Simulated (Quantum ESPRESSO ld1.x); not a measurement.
Fm, 100 electrons, occupied as [Xe] 4f14 5d10 5f12 6s1 6p6 7s2 6d1 (not the ground configuration).

All-electron calculation, scalar-relativistic Kohn-Sham, LDA (Slater exchange, VWN5 correlation), spin-unpolarised, spherical densities, point nucleus. Program: ld1.x of Quantum ESPRESSO 7.5.

Energy parts (Ry):
total: -69429.322
kinetic: 85297.709
electron-nucleus: -179159.245
Hartree: 25500.514
exchange-correlation: -1068.300

Orbitals (lengths in bohr, moments of r in powers of bohr):
| orbital | occ. | eigenvalue (Ry) | <1/r> |
|---|---|---|---|
| 1s | 2 | -10502.6 | 144.9 |
| 2s | 2 | -2029.64 | 34.14 |
| 2p | 6 | -1627.55 | 26.91 |
| 3s | 2 | -525.805 | 12.45 |
| 3p | 6 | -416.465 | 10.45 |
| 3d | 10 | -334.470 | 9.592 |
| 4s | 2 | -140.335 | 5.453 |
| 4p | 6 | -104.802 | 4.663 |
| 4d | 10 | -73.5881 | 4.207 |
| 4f | 14 | -41.9923 | 3.869 |
| 5s | 2 | -32.4928 | 2.528 |
| 5p | 6 | -21.0701 | 2.139 |
| 5d | 10 | -10.3714 | 1.796 |
| 6s | 1 | -4.73303 | 1.072 |
| 6p | 6 | -2.08648 | 0.8193 |
| 5f | 12 | -0.68325 | 1.231 |
| 7s | 2 | -0.37199 | 0.3494 |
| 6d | 1 | -0.13408 | 0.4203 |

The highest occupied level is 6d at -1.824 eV. Summed over all electrons, <r^2> = 91.36 bohr^2, which gives a Langevin (diamagnetic) susceptibility term of -72.4 x 10^-6 cm^3/mol. The density falls to 0.001 e/bohr^3 at r = 5.07 bohr.

The run behind this took 0.81 s of wall time on one thread of Intel Xeon at 2.6 GHz. The host was shared, so the time is rough.
